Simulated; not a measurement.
Reactions of F3H3SiSn (`[F][Sn]([F])([F])[SiH3]`).

Calculated with an electronic-structure code (gas phase, PBE0-D4/def2-TZVP geometries, no zero-point term in ΔE). CCSD(T)/CBS adds triple-zeta CCSD(T) − MP2 to the extrapolated MP2 energy (def2 sets, frozen cores). This one scheme is used for every species, atoms too. Functionals use def2-TZVPP. B3LYP here is the variant with VWN-RPA as its local correlation; programs differ in this. No spin–orbit coupling; open shells (•) take unrestricted orbitals. Spin–orbit coupling would lower the free atoms: a little for F, Si; strongly for Sn. def2 core potentials past Kr. For Se, Sn outer-core shells are correlated without core-valence functions, so the limit isn't a true one: a few kJ/mol of doubt a bond, and 10 to 20 or more in all where bonds break to atoms. Scalar relativity is left out up to krypton. Each species was taken in one conformer, which may not be the lowest.

```json
{"reaction": "`[F][Sn]([F])([F])[SiH3]` + CH₄ → `[CH3][Sn]([F])([F])[SiH3]` + H–F", "MP2/CBS(def2) (kcal/mol)": "15.0", "B3LYP-D4 (kcal/mol)": "18.3", "CCSD(T)/CBS(def2) (kcal/mol)": "15.6"}
{"reaction": "`[F][Sn]([F])([F])[SiH3]` + NH₃ → `[NH2][Sn]([F])([F])[F]` + SiH₄", "MP2/CBS(def2) (kcal/mol)": "11.0", "B3LYP-D4 (kcal/mol)": "12.8", "CCSD(T)/CBS(def2) (kcal/mol)": "11.0"}
{"reaction": "`[F][Sn]([F])([F])[SiH3]` + dimethylamine → `C[N](C)[Sn]([F])([F])[F]` + SiH₄", "MP2/CBS(def2) (kcal/mol)": "9.6", "B3LYP-D4 (kcal/mol)": "12.8", "CCSD(T)/CBS(def2) (kcal/mol)": "10.2"}
{"reaction": "`[F][Sn]([F])([F])[SiH3]` + CH₃OH → `C[O][Sn]([F])([F])[F]` + SiH₄", "MP2/CBS(def2) (kcal/mol)": "9.2", "B3LYP-D4 (kcal/mol)": "11.0", "CCSD(T)/CBS(def2) (kcal/mol)": "9.1"}
{"reaction": "`[F][Sn]([F])([F])[SiH3]` + `C[SiH2]Cl` → `[SiH3]C[SiH2]Cl` + `[F][SnH]([F])[F]`", "MP2/CBS(def2) (kcal/mol)": "11.2", "B3LYP-D4 (kcal/mol)": "12.7", "CCSD(T)/CBS(def2) (kcal/mol)": "11.2"}
{"reaction": "`[F][Sn]([F])([F])[SiH3]` + H₂Se → `[F][Sn]([F])([F])[SeH]` + SiH₄", "MP2/CBS(def2) (kcal/mol)": "-8.2", "B3LYP-D4 (kcal/mol)": "-6.3", "CCSD(T)/CBS(def2) (kcal/mol)": "-7.3"}
{"reaction": "`[F][Sn]([F])([F])[SiH3]` → 3 F• + 3 H• + Si• + Sn•", "MP2/CBS(def2) (kcal/mol)": "623.2", "B3LYP-D4 (kcal/mol)": "595.0", "CCSD(T)/CBS(def2) (kcal/mol)": "609.3"}
{"reaction": "`[F][Sn]([F])([F])[SiH3]` + HCl → `[F][Sn]([F])([SiH3])[Cl]` + H–F", "MP2/CBS(def2) (kcal/mol)": "-9.6", "B3LYP-D4 (kcal/mol)": "-7.5", "CCSD(T)/CBS(def2) (kcal/mol)": "-8.4"}
{"reaction": "`[F][Sn]([F])([F])[SiH3]` + H–F → `[F][Sn]([F])([F])[F]` + SiH₄", "MP2/CBS(def2) (kcal/mol)": "7.5", "B3LYP-D4 (kcal/mol)": "7.1", "CCSD(T)/CBS(def2) (kcal/mol)": "6.6"}
{"reaction": "`[F][Sn]([F])([F])[SiH3]` + `F[SiH2]P` → `F[SiH2]P[SiH3]` + `[F][SnH]([F])[F]`", "MP2/CBS(def2) (kcal/mol)": "4.7", "B3LYP-D4 (kcal/mol)": "6.4", "CCSD(T)/CBS(def2) (kcal/mol)": "5.1"}
```

Largest T1 diagnostic: 0.015, for `[F][Sn]([F])([F])[F]`.

Wall-clock times of runs on species here (2 to 13 atoms): PBE0-D4/def2-TZVPP single point (21 runs), 0.15 to 10 s each on 2 to 4 threads, plus one NVIDIA H100 GPU for one of the runs; B3LYP-D4/def2-TZVPP single point (21 runs), 0.25 to 11 s each on 2 to 4 threads, plus one NVIDIA H100 GPU for one of the runs; PBE0-D4/def2-TZVP relaxation (21 runs), 0.65 s to 2.1 min each on 2 to 4 threads, plus one NVIDIA H100 GPU for 2 of the runs; CCSD(T)/def2-TZVPP single point (21 runs), 0.25 s to 9.7 min each on 2 to 4 threads, plus one NVIDIA H100 GPU for 2 of the runs; PBE0-D4/def2-TZVP vibrational analysis (20 runs), 1.2 s to 3.6 min each on 2 to 4 threads, plus one NVIDIA H100 GPU for one of the runs. They ran on various AMD EPYC, Arm Neoverse and Intel Xeon processors (where recorded). Some hosts and some GPUs were shared, and the program was a development build.
